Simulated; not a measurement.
## Worked example: CHBrF2 + BH2(OH) → CH2F2O + BH2Br

Species: CHBrF2 (bromodifluoromethane) `FC(F)Br`, singlet; BH2(OH), singlet; CH2F2O `OC(F)F`, singlet; BH2Br `BBr`, singlet. The partners trade Br for OH: C–Br and B–OH bonds give way to C–OH and B–Br.

Shapes, held fixed at every level: PBE0-D4/def2-TZVP. Flexible molecules stand in one conformer, not always the lowest. Programs: an electronic-structure code. The zero-point and thermal change to 298 K, harmonic and unscaled (PBE0-D4/def2-TZVP), is -0.6 kJ/mol.

At CCSD(T)/def2-TZVPP; 1 Eh = 2625.50 kJ/mol:

| species | energy (Eh) |
| --- | --- |
| CHBrF2 | -2810.816010 |
| BH2(OH) | -101.752038 |
| CH2F2O | -313.862338 |
| BH2Br | -2598.702326 |

**Question.** Work out ΔH(298 K) of the reaction at this level.

**Answer.** 
1. Products less reactants: (-313.862338) + (-2598.702326) − [(-2810.816010) + (-101.752038)] = 0.003384 Eh = +8.9 kJ/mol.
2. With the thermal change: +8.9 + (-0.6) = +8.3 kJ/mol.

Other levels give 0.0 (CCSD(T)/def2-SVP) to +19.0 kJ/mol (PBE-D4/def2-TZVPP). No measured value is set beside it here. Relativity is left out for Br unless named. Correlated rows may include outer-core shells of Br, which these sets cover unevenly.

Time and hardware: 32 timed runs behind this (inputs of 4 to 6 atoms) took 0.3 to 39 s of wall time each (median 1.4 s), on 2 to 4 threads of Arm Neoverse V1 (where recorded). Some hosts were shared, and the program was a development build.
